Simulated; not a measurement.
Born–Oppenheimer molecular dynamics of C2H8AlCl (12 atoms, charge 0, multiplicity 1). It starts at the highest image of a converged band, a first-order saddle point between two minima.

Theory: RKS PBE/cc-pVDZ.

```yaml
ensemble: NVE (velocity Verlet)
time_step: 0.5 fs
steps_asked: 200
starting_velocities_drawn_for: 100 K
seed: 9359
```

Frames 5 fs apart, positions in Å.

Velocities at 25.0 fs (Å/ps):

```
Al 1.26 -7.04 -10.86
C 0.89 -1.82 11.74
H 6.55 30.92 25.21
H -4.04 30.77 5.21
H -1.88 -19.64 1.06
C 2.97 7.27 3.14
H -9.43 -0.04 7.16
H -18.41 -13.86 10.70
H 13.41 -2.94 2.51
Cl -1.62 2.54 0.74
H -18.61 -12.97 -37.08
H 9.80 22.01 72.63
```

```xyz
12
Properties=species:S:1:pos:R:3 time_fs=25.0 energy_less_start_eV=-0.872 T=774
Al -0.063 -0.305 -0.108
C 0.042 -0.167 2.363
H -0.576 -0.329 3.287
H 1.135 -0.039 2.585
H -0.343 0.739 1.791
C 1.747 -0.051 -0.797
H 2.417 -0.761 -0.283
H 1.633 -0.492 -1.787
H 2.313 0.889 -0.922
Cl -1.865 0.746 -0.626
H -0.494 -1.907 -0.231
H -0.137 -1.077 1.754
12
Properties=species:S:1:pos:R:3 time_fs=30.0 energy_less_start_eV=-0.902 T=797
Al -0.059 -0.346 -0.167
C 0.049 -0.158 2.433
H -0.518 -0.141 3.372
H 1.088 0.095 2.614
H -0.368 0.653 1.838
C 1.764 -0.016 -0.779
H 2.382 -0.772 -0.225
H 1.548 -0.550 -1.776
H 2.356 0.906 -0.908
Cl -1.874 0.761 -0.622
H -0.548 -1.907 -0.371
H -0.100 -1.199 2.021
12
Properties=species:S:1:pos:R:3 time_fs=35.0 energy_less_start_eV=-0.843 T=752
Al -0.060 -0.392 -0.231
C 0.056 -0.151 2.512
H -0.475 0.053 3.485
H 1.126 0.179 2.659
H -0.470 0.612 1.826
C 1.779 0.003 -0.761
H 2.357 -0.742 -0.184
H 1.566 -0.491 -1.715
H 2.332 0.946 -0.907
Cl -1.881 0.778 -0.617
H -0.524 -1.856 -0.424
H -0.036 -1.276 2.245
12
Properties=species:S:1:pos:R:3 time_fs=40.0 energy_less_start_eV=-1.033 T=898
Al -0.066 -0.432 -0.299
C 0.061 -0.133 2.595
H -0.412 0.161 3.540
H 1.093 0.194 2.654
H -0.506 0.412 1.836
C 1.787 0.015 -0.736
H 2.410 -0.698 -0.149
H 1.690 -0.432 -1.787
H 2.260 0.998 -0.883
Cl -1.887 0.796 -0.611
H -0.484 -1.960 -0.415
H 0.032 -1.193 2.490
12
Properties=species:S:1:pos:R:3 time_fs=45.0 energy_less_start_eV=-1.027 T=894
Al -0.078 -0.468 -0.368
C 0.068 -0.101 2.687
H -0.395 0.247 3.639
H 1.138 0.247 2.598
H -0.558 0.226 1.785
C 1.788 0.018 -0.722
H 2.504 -0.612 -0.144
H 1.890 -0.355 -1.777
H 2.157 1.070 -0.784
Cl -1.888 0.813 -0.604
H -0.429 -2.107 -0.352
H 0.056 -1.291 2.687
12
Properties=species:S:1:pos:R:3 time_fs=50.0 energy_less_start_eV=-1.067 T=926
Al -0.096 -0.507 -0.440
C 0.079 -0.096 2.770
H -0.385 0.349 3.675
H 1.082 0.290 2.551
H -0.561 0.081 1.885
C 1.792 0.023 -0.719
H 2.567 -0.495 -0.118
H 2.100 -0.280 -1.747
H 2.000 1.107 -0.618
Cl -1.885 0.828 -0.597
H -0.359 -2.093 -0.262
H 0.099 -1.124 2.908
12
Properties=species:S:1:pos:R:3 time_fs=55.0 energy_less_start_eV=-0.977 T=856
Al -0.115 -0.547 -0.510
C 0.087 -0.080 2.849
H -0.359 0.512 3.663
H 1.059 0.362 2.542
H -0.634 -0.003 2.002
C 1.801 0.035 -0.720
H 2.549 -0.414 -0.010
H 2.243 -0.168 -1.742
H 1.829 1.135 -0.478
Cl -1.876 0.840 -0.590
H -0.344 -2.037 -0.168
H 0.192 -1.228 3.166
12
Properties=species:S:1:pos:R:3 time_fs=60.0 energy_less_start_eV=-0.949 T=834
Al -0.132 -0.580 -0.579
C 0.094 -0.086 2.929
H -0.314 0.656 3.686
H 1.039 0.393 2.566
H -0.699 -0.099 2.121
C 1.808 0.057 -0.719
H 2.408 -0.384 0.097
H 2.313 0.016 -1.683
H 1.691 1.119 -0.439
Cl -1.861 0.847 -0.583
H -0.432 -2.099 -0.070
H 0.279 -1.020 3.344
12
Properties=species:S:1:pos:R:3 time_fs=65.0 energy_less_start_eV=-0.851 T=758
Al -0.145 -0.611 -0.643
C 0.092 -0.054 3.002
H -0.240 0.698 3.697
H 0.994 0.363 2.549
H -0.686 -0.254 2.275
C 1.789 0.087 -0.710
H 2.268 -0.424 0.166
H 2.400 0.158 -1.664
H 1.597 1.160 -0.431
Cl -1.840 0.850 -0.578
H -0.564 -2.109 -0.035
H 0.388 -1.018 3.613
12
Properties=species:S:1:pos:R:3 time_fs=70.0 energy_less_start_eV=-0.842 T=752
Al -0.157 -0.640 -0.702
C 0.104 -0.040 3.091
H -0.251 0.797 3.793
H 0.999 0.317 2.469
H -0.719 -0.430 2.379
C 1.747 0.126 -0.703
H 2.181 -0.449 0.133
H 2.436 0.184 -1.533
H 1.549 1.170 -0.397
Cl -1.815 0.849 -0.573
H -0.674 -2.001 -0.103
H 0.412 -0.838 3.721
12
Properties=species:S:1:pos:R:3 time_fs=75.0 energy_less_start_eV=-0.818 T=734
Al -0.166 -0.658 -0.758
C 0.112 -0.013 3.167
H -0.261 0.813 3.723
H 0.884 0.241 2.475
H -0.659 -0.504 2.624
C 1.677 0.160 -0.692
H 2.161 -0.453 0.118
H 2.482 0.137 -1.498
H 1.525 1.197 -0.310
Cl -1.785 0.845 -0.571
H -0.776 -1.983 -0.214
H 0.509 -0.801 3.910
12
Properties=species:S:1:pos:R:3 time_fs=80.0 energy_less_start_eV=-0.842 T=752
Al -0.175 -0.663 -0.809
C 0.128 -0.011 3.258
H -0.318 0.968 3.694
H 0.891 0.247 2.432
H -0.759 -0.607 2.794
C 1.611 0.181 -0.682
H 2.112 -0.409 0.124
H 2.362 0.114 -1.457
H 1.523 1.203 -0.256
Cl -1.752 0.838 -0.570
H -0.852 -2.107 -0.363
H 0.588 -0.659 4.009
```

Of the whole run (100 fs, mean temperature of the second half 820 K): The conserved energy stayed within 0.18 meV per atom of its start (net change -0.11 meV per atom), so the integration is sound. The system heated up, since it started high on the potential surface and ran downhill. A run of 0.1 ps of so small a system gives no equilibrium averages. The orbitals stay closed-shell, which can raise the energy where a bond breaks towards radicals; this wasn't checked here.

The run took 4.8 min on 2 threads of AMD EPYC 7R13 Processor (Zen 3) (shared host), peak memory 0.17 GiB.
